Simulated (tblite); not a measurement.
C6H7N3.
Atom-mapped SMILES: `[CH:1]#[C:2][c:3]1[n:4][n:5]([CH3:6])[n:7][c:8]1[CH3:9]` (hydrogens: H10 on C1; H11, H12, H13 on C6; H14, H15, H16 on C9)

Geometry (GFN2-xTB, Å), atoms numbered from 1 in this order:
```
atom  x, y, z in Å
C1    -1.7074    2.8580   -0.8677
C2    -0.9989    1.9293   -0.5912
C3    -0.2184    0.8114   -0.2547
N4     1.1148    0.7855   -0.2858
N5     1.4338   -0.4233    0.0997
C6     2.7891   -0.8729    0.1787
N7     0.4137   -1.2045    0.3833
C8    -0.6644   -0.4629    0.1738
C9    -2.0504   -0.9454    0.3794
H10   -2.3102    3.6803   -1.1131
H11    2.8607   -1.6283    0.9588
H12    3.4255   -0.0212    0.4104
H13    3.1043   -1.3088   -0.7725
H14   -2.5582   -0.3262    1.1184
H15   -2.6130   -0.8862   -0.5518
H16   -2.0285   -1.9758    0.7230
```

Calculated harmonic vibrations of the isolated species, GFN2-xTB (tblite), most abundant isotopes, no scaling. The method is semi-empirical: single wavenumbers can be off by several per cent or more. The optimisation stopped once no atom felt more than 0.01 eV/Å.

Lowest wavenumbers of the output (negative numbers stand for imaginary wavenumbers):
```
mode    cm-1
  1     -25.3
  2      50.7
  3     109.1
  4     125.2
  5     190.3
  6     241.9
  7     281.3
  8     332.1
```

Question: Is this structure a minimum?

Answer: Not by this Hessian. 1 mode is imaginary beyond 20i (25i cm⁻¹), so at this level the point lies at or near a first-order saddle. The curvature is small, so loose convergence or finite differences may be the whole cause.

Question: Which atoms move in the imaginary mode?

Answer: 25i: H11 (methyl hydrogen) 34 %, H12 (methyl hydrogen) 33 %, H13 (methyl hydrogen) 31 %. These are shares of the mass-weighted motion.

Question: What is the remedy?

Answer: Step along that mode in both directions, optimise again with tighter thresholds and repeat the frequencies. The zero-point energy of this point (75.5 kcal/mol) counts the 41 real modes alone, and thermal corrections from it aren't those of a minimum.
